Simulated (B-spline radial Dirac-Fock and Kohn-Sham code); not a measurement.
# Form factor and incoherent scattering function of Ac

System: the Ac atom in the configuration [Rn] 5f2 6d1 (an excited configuration).

Calculated with a radial B-spline solver, using configuration-average Dirac-Fock orbitals. f₀ is the Fourier transform of the spherical electron density, S the Waller-Hartree incoherent function, and s = sin θ/λ. The electron scattering factor follows from the Mott-Bethe formula f_e = 0.023934 Å⁻¹·(Z − f₀)/s².

```csv
s (Å⁻¹),f₀,S,f_e (Å)
0,89.000,0.000,–
0.04,86.862,2.603,31.983
0.05,86.216,3.134,26.648
0.06,85.599,3.652,22.609
0.07,84.978,4.190,19.646
0.09,83.640,5.341,15.839
0.1,82.910,5.942,14.576
0.12,81.343,7.163,12.727
0.15,78.808,8.998,10.842
0.18,76.179,10.813,9.471
0.22,72.704,13.193,8.058
0.26,69.390,15.513,6.943
0.32,64.837,18.760,5.648
0.39,60.129,22.057,4.543
0.47,55.354,25.329,3.645
0.56,50.552,28.745,2.934
0.68,44.953,33.055,2.280
0.82,39.510,37.627,1.762
0.99,34.189,42.386,1.338
1.2,28.909,47.071,0.999
1.45,23.871,51.536,0.741
1.75,19.407,56.128,0.544
2.12,15.962,61.061,0.389
```

f₀ starts at the number of electrons, 89, and has fallen to half at s ≈ 0.69 Å⁻¹. The sum of ⟨r²⟩ over the electrons is 298.9 bohr². It fixes the forward electron scattering factor, f_e(0) = (a₀/3)Σ⟨r²⟩ = 52.732 Å.
